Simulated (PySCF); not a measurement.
Mean harmonic wavenumber (cm⁻¹) of eight silicon and germanium compounds: PBE-D3(BJ) beside PBE0-D3(BJ), computed with PySCF for isolated molecules in the bases named; differences from unrounded values. The eight are the first of their class met in an unordered collection, after screening for sound electronic states; none was chosen by its value. Each level has its own optimised geometry.

| molecule | basis | PBE0-D3(BJ) | PBE-D3(BJ) | difference |
|---|---|---|---|---|
| CH10N2Si3, SMILES C[Si@H]1N[Si@@H](N)[SiH2]1 | def2-SVP | 1200 | 1161 | -39 |
| C₃H₅ClSi, SMILES C=C=C[SiH2]Cl | def2-SVP | 1196 | 1155 | -42 |
| CH4Cl2OSi2, SMILES Cl[Si]1(Cl)CO[SiH2]1 | def2-SVP | 976 | 937 | -39 |
| H₈N₂Si₂, SMILES N[SiH2][SiH2]N | def2-SVP | 1269 | 1229 | -40 |
| C2H9FSi3, SMILES [C@@H]1([SiH2][Si@@H](C1)F)[SiH3] | def2-SVP | 1108 | 1070 | -38 |
| C₂H₁₂OSi₃, SMILES C(C[Si@@H](O)[SiH3])[SiH3] | def2-SVP | 1176 | 1138 | -38 |
| Cl₂H₂O₂Si, SMILES O[Si](O)(Cl)Cl | def2-SVP | 943 | 909 | -34 |
| fluoro(fluorosilyloxy)silane (F2H4OSi2), SMILES F[SiH2]O[SiH2]F | def2-SVP | 965 | 930 | -35 |

PBE-D3(BJ) lies below PBE0-D3(BJ) in 8 and above it in 0 of the eight; the mean signed difference is -38 and the largest -42 cm⁻¹.
